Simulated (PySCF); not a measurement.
B3LYP has the VWN-RPA correlation part, as in Gaussian. Delta-SCF ions had no search for a lower state. Excitations are Tamm–Dancoff values on a coarser integration grid. The basis has no diffuse functions, so Rydberg states are missing or too high.

Z-matrix (Å, degrees):
```
C
C 1 1.3934
H 2 1.0957 1 115.16
C 2 1.3993 3 115.77 1 -180.00
H 4 1.0938 2 115.70 3 0.00
C 4 1.3994 5 115.66 2 180.00
H 6 1.0950 4 115.07 5 0.00
C 6 1.3994 7 115.07 4 180.00
H 8 1.0938 6 115.66 7 0.00
C 8 1.3993 9 115.70 6 -180.00
C 10 1.3934 8 129.07 9 -180.00
H 10 1.0957 11 115.16 1 -180.00
C 11 1.4085 10 126.07 12 0.00
H 13 1.0897 11 125.04 10 0.00
C 13 1.4072 14 126.46 11 -180.00
H 15 1.0912 13 125.07 14 0.00
C 15 1.4072 16 125.07 13 180.00
H 17 1.0897 15 126.46 16 0.00
```
Charge 0, multiplicity 1.

Problem. Estimate the HOMO–LUMO gap, LUMO, total energy, dipole moment, T1 excitation (TDA), S1 excitation (TDA), S1–T1 gap (TDA) and vertical ionisation energy (Delta-SCF) that B3LYP-D3(BJ)/def2-TZVP // B3LYP-D3(BJ)/def2-SVP (PySCF 2.14.0) returns for this input.

Solution. 
| Quantity | Result |
|---|---|
| HOMO–LUMO gap | 3.28 eV |
| LUMO | -2.24 eV |
| total energy | -386.0138 Ha |
| dipole moment | 1.04 D |
| T1 excitation (TDA) | 1.99 eV |
| S1 excitation (TDA) | 2.45 eV |
| S1–T1 gap (TDA) | 0.46 eV |
| vertical ionisation energy (Delta-SCF) | 7.31 eV |
